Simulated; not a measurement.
Reactions of C₂H₅ClSn (`C[CH2][Sn][Cl]`).

Gas-phase electronic energies from the program, PBE0-D4/def2-TZVP geometries. CBS: MP2 limit from def2 TZ/QZ plus the TZ coupled-cluster correction, frozen cores. This one scheme is used for every species. DFT in def2-TZVPP. def2 core potentials past Kr. For Ge, Sn outer-core shells are correlated without core-valence functions, which leaves a few kJ/mol of doubt a bond. Scalar relativity is left out up to krypton. Each species was taken in one conformer, which may not be the lowest.

```tsv
reaction	CCSD(T)/CBS(def2) (kcal/mol)
`C[CH2][Sn][Cl]` + CH₃SH → `C[S][Sn][Cl]` + ethane	-33.1
`C[CH2][Sn][Cl]` + `C[NH][GeH]([OH])[Cl]` → `C[NH][GeH]([Cl])[O]C` + `[CH3][Sn][Cl]`	10.9
`C[CH2][Sn][Cl]` + `[SiH3]BCl` → `C[SiH2]BCl` + `[CH3][Sn][Cl]`	?
`C[CH2][Sn][Cl]` + silanol → `[SiH3][O][Sn][Cl]` + ethane	-31.1
`C[CH2][Sn][Cl]` + dimethylamine → `C[N](C)[Sn][Cl]` + ethane	?
`C[CH2][Sn][Cl]` + HCl → `[Cl][Sn][Cl]` + ethane	-40.2
`C[CH2][Sn][Cl]` + CH₄ → `C[CH2][Sn][CH3]` + HCl	41.6
```

(1) Fill in the missing values. (Best estimate.)

Largest T1 diagnostic: 0.017, for `C[N](C)[Sn][Cl]`.

## Answers

(1) Computed: `C[CH2][Sn][Cl]` + `[SiH3]BCl` → `C[SiH2]BCl` + `[CH3][Sn][Cl]`: -12.6 kcal/mol; `C[CH2][Sn][Cl]` + dimethylamine → `C[N](C)[Sn][Cl]` + ethane: -23.2 kcal/mol.

Wall times of runs on species here: PBE0-D4/def2-TZVP vibrational analysis (14 runs), 1.5 s to 2.9 min each. They ran on 2 to 4 threads of various AMD EPYC, Arm Neoverse and Intel Xeon processors (where recorded). Some shared hosts; development build.
